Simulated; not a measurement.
Reactions of C$_{2}$H$_{3}$BF$_{2}$O, SMILES `C=C(F)B(O)F`.

Isolated molecules relaxed with PBE0-D4/def2-TZVP; ΔE leaves out vibrations. CCSD(T)/CBS adds triple-zeta CCSD(T) − MP2 to the extrapolated MP2 energy (def2 sets, frozen cores). This one scheme is used for every species. DFT in def2-TZVPP. def2 core potentials past Kr. For Ge, Sn outer-core shells are correlated without core-valence functions, which leaves a few kJ/mol of doubt a bond. Scalar relativity is left out up to krypton. Each species was taken in one conformer, which may not be the lowest.

```tsv
reaction	r2SCAN-D4 (kcal/mol)
`C=C(F)B(O)F` + `CCO` → `OBF` + `C=C(F)C(C)O`	6.1
`C=C(F)B(O)F` + `[NH2][SnH3]` → `C=C(F)[NH][SnH3]` + `OBF`	4.4
`C=C(F)B(O)F` + `CN[SiH2]O` → `O[SiH2]B(O)F` + `C=C(F)NC`	28.5
`C=C(F)B(O)F` + `[SiH3][NH][GeH3]` → `OB(F)[NH][GeH3]` + `C=C(F)[SiH3]`	-8.9
`C=C(F)B(O)F` + `N[SiH2]F` → `OB(F)F` + `C=C(F)[SiH2]N`	7.4
`C=C(F)B(O)F` + `[SiH3][SiH3]` → `OB(F)[SiH2][SiH3]` + `C=CF`	8.0
`C=C(F)B(O)F` + `CS[SiH3]` → `OB(F)S[SiH3]` + `C=C(C)F`	-20.5
`C=C(F)B(O)F` + `N[SiH3]` → `C=C(F)N[SiH3]` + `OBF`	7.0
`C=C(F)B(O)F` + `[NH2][GeH3]` → `OB(F)[NH][GeH3]` + `C=CF`	-22.4
`C=C(F)B(O)F` + `COC(F)F` → `COB(O)F` + `C=C(F)C(F)F`	-22.3
```

Question: Give the CCSD(T)/CBS values in the same order. (An estimate is asked.)

Answer: the program gave: 5.3, 5.8, 31.4, -8.7, 7.7, 7.6, -19.7, 8.6, -23.4, -23.7 kcal/mol.

Largest T1 diagnostic: 0.014, for `OB(F)[SiH2][SiH3]`.

Wall times of runs on species here (5 to 13 atoms): PBE0-D4/def2-TZVPP single point (27 runs), 0.6 to 6 s each on 2 to 4 threads; CCSD(T)/def2-TZVPP single point (27 runs), 2.6 s to 7.7 min each on 2 to 4 threads, plus one NVIDIA H100 GPU for one of the runs. They ran on various AMD EPYC, Arm Neoverse and Intel Xeon processors (where recorded). Some hosts and some GPUs were shared, so the times are rough. The program was a development build.
